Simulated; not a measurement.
Program: an electronic-structure code.

Input file:

```yaml
crystal:
  periodic: [false, false, false]
  atoms:
    - { symbol: Si, position_ang: [0.0, 0.0, 0.0] }
    - { symbol: H, position_ang: [0.0, 0.0, 1.81] }
    - { symbol: H, position_ang: [1.3768, 0.0, -0.4862] }
    - { symbol: O, position_ang: [-0.7913, 1.3709, -0.5594] }
    - { symbol: H, position_ang: [-1.7491, 1.1401, -0.7818] }
    - { symbol: O, position_ang: [-0.7913, -1.3709, -0.5594] }
    - { symbol: H, position_ang: [-1.2459, -1.8365, 0.2129] }
    - { symbol: O, position_ang: [1.0334, -1.5693, 0.6243] }
    - { symbol: H, position_ang: [0.4671, -2.4013, 0.5398] }
    - { symbol: H, position_ang: [0.5283, -0.8022, 1.7351] }
basis:
  gaussian: { orbitals: def2-SVP }
hamiltonian:
  xc: r2scanh
  dispersion: d4
neb:
  order_check: false
  images: 5
  f_tol: 0.05
  max_iterations: 8
  final_atoms:
    - { symbol: Si, position_ang: [0.0, 0.0, 0.0] }
    - { symbol: H, position_ang: [0.0, 0.0, 1.81] }
    - { symbol: H, position_ang: [1.3768, 0.0, -0.4862] }
    - { symbol: O, position_ang: [-0.7913, 1.3709, -0.5594] }
    - { symbol: H, position_ang: [-1.7491, 1.1401, -0.7818] }
    - { symbol: O, position_ang: [-0.7913, -1.3709, -0.5594] }
    - { symbol: H, position_ang: [-1.2459, -1.8365, 0.2129] }
    - { symbol: O, position_ang: [1.0334, -1.5693, 0.6243] }
    - { symbol: H, position_ang: [0.4671, -2.4013, 0.5398] }
    - { symbol: H, position_ang: [0.5283, -0.8022, 1.7351] }
  initial_path: idpp
```

Run as:

```bash
$ dft run input.yaml --threads 2 --pin off --max-ram 3072MiB --backend cpu --events-out ev --progress --plain --runs-dir out
```

Q: What happens when this is run?

A: The program refused the input.

```
Error: invalid value for `neb.final_atoms`: is identical to crystal.atoms — the two endpoints must differ for a path to exist
```

Run time: the r2SCANh-D4/def2-SVP path search behind this (10 atoms in its input) lasted 0.02 s of wall time on 2 threads of Arm Neoverse V2. The host was shared, and the program was a development build.
